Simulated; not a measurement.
Input file:

```yaml
crystal:
  periodic: [false, false, false]
  atoms:
    - { symbol: B, position_ang: [-0.03516, 0.478914, 0.07599] }
    - { symbol: "N", position_ang: [0.059978, 0.383644, 1.471598] }
    - { symbol: H, position_ang: [-0.72171, 0.138189, 2.064372] }
    - { symbol: H, position_ang: [0.91792, 0.581506, 1.974214] }
    - { symbol: F, position_ang: [1.081826, 0.836595, -0.59263] }
    - { symbol: C, position_ang: [-1.344463, 0.172665, -0.741847] }
    - { symbol: H, position_ang: [-1.17572, -0.695576, -1.402554] }
    - { symbol: H, position_ang: [-2.222227, -0.045238, -0.114756] }
    - { symbol: H, position_ang: [-1.593138, 1.019715, -1.40323] }
    - { symbol: H, position_ang: [0.100488, -3.071922, 1.436254] }
    - { symbol: H, position_ang: [0.141605, -2.31229, 1.407291] }
basis:
  gaussian: { orbitals: def2-SVP }
hamiltonian:
  xc: b3lyp
  dispersion: d4
neb:
  order_check: false
  images: 7
  f_tol: 0.05
  max_iterations: 60
  final_atoms:
    - { symbol: B, position_ang: [0.04102717, -0.56554742, -0.0244395] }
    - { symbol: "N", position_ang: [-0.00384189, -0.34531816, 1.64829434] }
    - { symbol: H, position_ang: [-0.79808092, -0.82725645, 2.07460052] }
    - { symbol: H, position_ang: [-0.07117883, 0.6519243, 1.87196102] }
    - { symbol: F, position_ang: [1.22829885, 0.09683015, -0.36583604] }
    - { symbol: C, position_ang: [-1.28961569, 0.11334938, -0.61154627] }
    - { symbol: H, position_ang: [-2.22236037, -0.35342496, -0.24492471] }
    - { symbol: H, position_ang: [-1.34755242, 1.19776687, -0.3949102] }
    - { symbol: H, position_ang: [-1.3036413, 0.01275406, -1.71027993] }
    - { symbol: H, position_ang: [0.11910761, -1.78964486, -0.13495825] }
    - { symbol: H, position_ang: [0.8572368, -0.7052309, 2.06674103] }
  initial_path:
    images:
      - { positions_ang: [[-0.03516, 0.478914, 0.07599], [0.059978, 0.383644, 1.471598], [-0.72171, 0.138189, 2.064372], [0.91792, 0.581506, 1.974214], [1.081826, 0.836595, -0.59263], [-1.344463, 0.172665, -0.741847], [-1.17572, -0.695576, -1.402554], [-2.222227, -0.045238, -0.114756], [-1.593138, 1.019715, -1.40323], [0.100488, -3.071922, 1.436254], [0.141605, -2.31229, 1.407291]] }
      - { positions_ang: [[-0.0308869, 0.37554721, 0.06339583], [0.04116862, 0.25914569, 1.58296977], [-0.75872402, -0.02051028, 2.15188082], [0.89864342, 0.47803009, 2.09941176], [1.09164793, 0.67985964, -0.60080899], [-1.35866783, 0.14001283, -0.75092615], [-1.35503624, -0.75758892, -1.21213938], [-2.18330753, 0.17693036, -0.18462273], [-1.49619234, 0.81731056, -1.51684676], [0.1738857, -2.6353572, 1.16836203], [0.18686818, -2.02717799, 1.37402579]] }
      - { positions_ang: [[-0.0266138, 0.27218042, 0.05080166], [0.02235925, 0.13464739, 1.69434155], [-0.79573803, -0.17920956, 2.23938964], [0.87936684, 0.37455419, 2.22460953], [1.10146985, 0.52312428, -0.60898798], [-1.37287265, 0.10736066, -0.76000529], [-1.53435247, -0.81960184, -1.02172477], [-2.14438806, 0.39909872, -0.25448946], [-1.39924668, 0.61490612, -1.63046352], [0.2472834, -2.1987924, 0.90047005], [0.23213135, -1.74206598, 1.34076059]] }
      - { positions_ang: [[-0.0223407, 0.16881363, 0.03820749], [0.00354987, 0.01014908, 1.80571332], [-0.83275205, -0.33790884, 2.32689847], [0.86009026, 0.27107828, 2.34980729], [1.11129178, 0.36638892, -0.61716698], [-1.38707748, 0.07470848, -0.76908444], [-1.71366871, -0.88161476, -0.83131015], [-2.10546859, 0.62126708, -0.32435618], [-1.30230102, 0.41250168, -1.74408029], [0.3206811, -1.7622276, 0.63257808], [0.27739453, -1.45695397, 1.30749538]] }
      - { positions_ang: [[-0.01806759, 0.06544684, 0.02561332], [-0.0152595, -0.11434923, 1.9170851], [-0.86976607, -0.49660812, 2.41440729], [0.84081368, 0.16760238, 2.47500506], [1.12111371, 0.20965356, -0.62534597], [-1.4012823, 0.04205631, -0.77816359], [-1.89298495, -0.94362768, -0.64089554], [-2.06654912, 0.84343544, -0.39422291], [-1.20535537, 0.21009724, -1.85769705], [0.3940788, -1.3256628, 0.36468611], [0.32265771, -1.17184196, 1.27423018]] }
      - { positions_ang: [[-0.0032939, -0.09230172, 0.01310011], [-0.0124051, -0.17209146, 1.84988741], [-0.85184478, -0.5792702, 2.3294556], [0.61281555, 0.28868286, 2.32424405], [1.14790999, 0.18144771, -0.56046849], [-1.37336565, 0.05987958, -0.73650926], [-1.9753288, -0.796077, -0.54190283], [-1.88679995, 0.93201829, -0.39439473], [-1.22992685, 0.16076145, -1.82084277], [0.32533601, -1.44165831, 0.23977502], [0.45630248, -1.05518919, 1.47235789]] }
      - { positions_ang: [[0.01147979, -0.25005029, 0.00058691], [-0.0095507, -0.22983369, 1.78268972], [-0.83392349, -0.66193228, 2.2445039], [0.38481743, 0.40976334, 2.17348304], [1.17470628, 0.15324186, -0.495591], [-1.345449, 0.07770284, -0.69485493], [-2.05767266, -0.64852632, -0.44291012], [-1.70705077, 1.02060115, -0.39456656], [-1.25449833, 0.11142565, -1.78398849], [0.25659321, -1.55765383, 0.11486393], [0.58994726, -0.93853643, 1.67048561]] }
      - { positions_ang: [[0.02625348, -0.40779886, -0.0119263], [-0.00669629, -0.28757592, 1.71549203], [-0.81600221, -0.74459437, 2.15955221], [0.1568193, 0.53084382, 2.02272203], [1.20150256, 0.12503601, -0.43071352], [-1.31753235, 0.09552611, -0.6532006], [-2.14001652, -0.50097564, -0.34391742], [-1.52730159, 1.10918401, -0.39473838], [-1.27906982, 0.06208985, -1.74713421], [0.18785041, -1.67364935, -0.01004716], [0.72359203, -0.82188366, 1.86861332]] }
      - { positions_ang: [[0.04102717, -0.56554742, -0.0244395], [-0.00384189, -0.34531816, 1.64829434], [-0.79808092, -0.82725645, 2.07460052], [-0.07117883, 0.6519243, 1.87196102], [1.22829885, 0.09683015, -0.36583604], [-1.28961569, 0.11334938, -0.61154627], [-2.22236037, -0.35342496, -0.24492471], [-1.34755242, 1.19776687, -0.3949102], [-1.3036413, 0.01275406, -1.71027993], [0.11910761, -1.78964486, -0.13495825], [0.8572368, -0.7052309, 2.06674103]] }
```

Launched with:

```bash
$ dft run input.yaml --threads 2 --pin off --max-ram 3072MiB --backend cpu --events-out ev --progress --plain --runs-dir out
```

Hardware: 2 threads of Intel(R) Xeon(R) Platinum 8488C (Sapphire Rapids), with other jobs on the host.

Task: Roughly how long does this run take, and how much memory?

Result: 5.1 min, with a peak of 0.19 GiB, for 25 band iterations.
